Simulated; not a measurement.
Reactions of C2H4OS, SMILES `O=CCS`.

Isolated molecules relaxed with PBE0-D4/def2-TZVP; ΔE leaves out vibrations. CCSD(T)/CBS adds triple-zeta CCSD(T) − MP2 to the extrapolated MP2 energy (def2 sets, frozen cores). This one scheme is used for every species. For Ge outer-core shells are correlated without core-valence functions, which leaves a few kJ/mol of doubt a bond. Scalar relativity is left out up to krypton. Each species was taken in one conformer, which may not be the lowest.

(1) Order these by ΔE at CCSD(T)/CBS, lowest first. (Estimate.)
A. `O=CCS` + `COCCO` → `COCCOC=O` + CH₃SH
B. `O=CCS` + `OC(F)[SiH3]` → `O=COC(F)[SiH3]` + CH₃SH
C. `O=CCS` + `[SH][GeH3]` → `SC[S][GeH3]` + `C=O`

Largest T1 diagnostic: 0.015, for `C=O`.

Results:

(1) A (-46.4 kJ/mol), B (-36.7 kJ/mol), C (+43.2 kJ/mol).

Wall-clock times of runs on species here: PBE0-D4/def2-TZVP vibrational analysis (5 runs), 4 s to 2.2 min each. They ran on 2 to 4 threads of Arm Neoverse V1 or Intel Xeon 6975P-C (where recorded). Some shared hosts; development build.
